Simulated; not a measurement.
Breaking the Ge1–H4 bond in GeH4O2 (SMILES [OH][GeH2][OH]) (multiplicity 1 held, fragments rigid). Energies count from the point at 1.534 Å.
Geometry at that point (charge 0, multiplicity 1):
```xyz
7

Ge     0.339    -0.066     0.008
O     -0.429     1.433     0.605
O     -0.907    -1.174    -0.635
H      1.027    -0.638     1.253
H      1.244     0.198    -1.202
H     -0.883     1.924    -0.088
H     -1.541    -1.454     0.033
```

R- and RO- levels are restricted; in cc, def2 and unpolarised 6-31G sets they are followed outwards from rest. Active spaces are followed from a long bond inwards. Curves can end on different states.

Correlated levels freeze the cores. Filled d and f shells under p-block atoms count as core.

Codes used: the program. Each number belongs to the level named beside it.

R-PBE/cc-pVTZ gives 4.849 eV for the energy at R = 4.908 Å.

Q: How do the other levels lie against it? Give each less PBE: R-r2SCAN/cc-pVTZ, R-wB97X-V/cc-pVTZ, R-MP2/cc-pVTZ, R-CCSD(T)/cc-pVTZ, SC-NEVPT2 on CASSCF(2,2)/cc-pVTZ, FIC-MRCISD+Q on CASSCF(2,2)/cc-pVTZ.

A: R-r2SCAN/cc-pVTZ 0.439; R-wB97X-V/cc-pVTZ 1.923; R-MP2/cc-pVTZ 0.341; R-CCSD(T)/cc-pVTZ -1.406; SC-NEVPT2 on CASSCF(2,2)/cc-pVTZ -1.113; FIC-MRCISD+Q on CASSCF(2,2)/cc-pVTZ -0.914 eV. 3 of 6 lie above PBE; the widest gap is to R-wB97X-V/cc-pVTZ. Restricted CCSD(T) breaks down at so long a bond and here falls below both multireference levels: its value is a failure of the method, not the bond's true energy.

Doubts at one or more of the structures used: a restricted determinant that unrestricted orbitals would lower (R-PBE/cc-pVTZ, R-r2SCAN/cc-pVTZ, R-wB97X-V/cc-pVTZ, R-MP2/cc-pVTZ, R-CCSD(T)/cc-pVTZ); other coupled-cluster roots lie near (R-CCSD(T)/cc-pVTZ); T1 above 0.05 (R-CCSD(T)/cc-pVTZ).
